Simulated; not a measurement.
The numbers below are computed, except where a source is named.
Species: neutral flerovium. Configuration: [Rn] 5f14 6d10 7s2 7p2 (a chosen configuration; the ground configuration is not known).

Level of theory: scalar-relativistic Kohn-Sham, exchange-only LDA, spin-polarised, spherical densities, finite nucleus; open shells are filled with parallel spins first (spin-orbit coupling, left out, can overturn this in heavy ions); Fermi nuclear charge, rms radius 6.1 fm (estimated from 0.836 A^(1/3) + 0.57 fm) (a radial shooting solver on a logarithmic mesh with Libxc functionals).

Energy parts (eV):
total: -1338661.86
kinetic: 1800244.62
electron-nucleus: -3594049.24
Hartree: 473396.40
exchange: -18253.63

Orbitals (lengths in bohr, moments of r in powers of bohr):
\begin{tabular}{lrrrr}
orbital & occ. & eigenvalue (eV) & <r^4> & <r> \\ \hline
1s up & 1 & -201678.1 & 5.547e-08 & 0.009475 \\
1s down & 1 & -201678.1 & 5.547e-08 & 0.009475 \\
2s up & 1 & -41429.04 & 6.660e-06 & 0.03982 \\
2s down & 1 & -41429.04 & 6.660e-06 & 0.03982 \\
2p up & 3 & -30724.33 & 8.423e-06 & 0.04060 \\
2p down & 3 & -30724.33 & 8.423e-06 & 0.04060 \\
3s up & 1 & -11152.65 & 0.0002385 & 0.1042 \\
3s down & 1 & -11152.64 & 0.0002385 & 0.1042 \\
3p up & 3 & -8304.869 & 0.0003655 & 0.1145 \\
3p down & 3 & -8304.864 & 0.0003655 & 0.1145 \\
3d up & 5 & -6638.280 & 0.0002973 & 0.1059 \\
3d down & 5 & -6638.277 & 0.0002973 & 0.1059 \\
4s up & 1 & -3213.731 & 0.004439 & 0.2223 \\
4s down & 1 & -3213.726 & 0.004439 & 0.2223 \\
4p up & 3 & -2293.071 & 0.007409 & 0.2512 \\
4p down & 3 & -2293.065 & 0.007409 & 0.2512 \\
4d up & 5 & -1660.010 & 0.009029 & 0.2596 \\
4d down & 5 & -1660.005 & 0.009029 & 0.2596 \\
4f up & 7 & -1080.779 & 0.008103 & 0.2459 \\
4f down & 7 & -1080.774 & 0.008103 & 0.2459 \\
5s up & 1 & -849.3149 & 0.06305 & 0.4368 \\
5s down & 1 & -849.3059 & 0.06304 & 0.4368 \\
5p up & 3 & -540.4728 & 0.1178 & 0.5083 \\
5p down & 3 & -540.4628 & 0.1178 & 0.5083 \\
5d up & 5 & -308.1688 & 0.1999 & 0.5721 \\
5d down & 5 & -308.1554 & 0.1999 & 0.5721 \\
6s up & 1 & -161.3529 & 1.047 & 0.8825 \\
6s down & 1 & -161.3311 & 1.047 & 0.8825 \\
5f up & 7 & -96.9351 & 0.4515 & 0.6730 \\
5f down & 7 & -96.9181 & 0.4514 & 0.6729 \\
6p up & 3 & -76.3583 & 2.695 & 1.105 \\
6p down & 3 & -76.3342 & 2.681 & 1.105 \\
6d up & 5 & -16.1007 & 13.37 & 1.559 \\
6d down & 5 & -15.8375 & 12.27 & 1.539 \\
7s up & 1 & -14.8816 & 45.63 & 2.196 \\
7s down & 1 & -14.0186 & 40.86 & 2.147 \\
7p up & 2 & -3.1612 & 422.6 & 3.661 \\
7p down & 0 & -1.3972 & 525.7 & 3.661 \\
\end{tabular}

The highest occupied level is 7p up at -3.161 eV. Summed over all electrons, <r^2> = 95.09 bohr^2, which gives a Langevin (diamagnetic) susceptibility term of -75.3 x 10^-6 cm^3/mol. The spin density at the nucleus is -156.7 e/bohr^3 (1s -2.1, 2s 0.9, 3s 0.3, 4s -0.1, 5s 0.1, 6s 2.2, 7s -158.0). Spin moment in Bohr magnetons: 2. The electron density at the nucleus is 4.863e+07 e/bohr^3 (large components only). The density falls to 0.001 e/bohr^3 at r = 4.89 bohr.

Run on one thread of a shared host, so times are rough (Arm Neoverse V2): 0.36 s of CPU time, 0.36 s wall, 14 iterations on 2440 mesh points.
